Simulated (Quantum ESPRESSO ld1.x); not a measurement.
Species: Pu89+. Configuration: [He] 2s2 2p1 (the NIST ground configuration).

Calculated with ld1.x of Quantum ESPRESSO 7.5: Dirac Kohn-Sham, PW91, spin-unpolarised, spherical densities, point nucleus; open shells are shared between the two j in proportion to 2j + 1.

Energy parts (hartree):
| part | energy |
|---|---|
| total | -13812.48 |
| kinetic | 18985.02 |
| electron-nucleus | -33063.20 |
| Hartree | 379.30 |
| exchange-correlation | -113.60 |

Orbitals (lengths in bohr, moments of r in powers of bohr; r(max) is where P^2 peaks):
orbital      occ.  eigenvalue (hartree)    r(max)
1s1/2           2              -4940.52  0.007780
2s1/2           2              -1237.37   0.04597
2p1/2    0.333333              -1222.74   0.03236
2p3/2    0.666667              -1051.53   0.04113
3s1/2           0              -521.304    0.1221
3p1/2           0              -516.698    0.1113
3p3/2           0              -466.571    0.1260

The highest occupied level is 2p3/2 at -28614 eV. Summed over all electrons, <r^2> = 0.01019 bohr^2, which gives a Langevin (diamagnetic) susceptibility term of -0.00807 x 10^-6 cm^3/mol. The density falls to 0.001 e/bohr^3 at r = 0.23 bohr. For comparison, the ionisation energy in NIST's Atomic Spectra Database is 33400 eV (theoretical). In exact Kohn-Sham theory the highest level is minus the ionisation energy; the functional's error, spin-orbit coupling or QED terms that a run lacks, the filling of open shells and the uncertainty of a tabulated value can all part the two.

Run on one thread of a shared host, so times are rough (Intel(R) Xeon(R) Processor @ 2.60GHz): 0.55 s of CPU time, 0.6 s wall, 15 iterations on 2145 mesh points.

Beside tabulated values, note that spin-unpolarised runs miss the spin-polarisation part of the exchange energy of open shells.
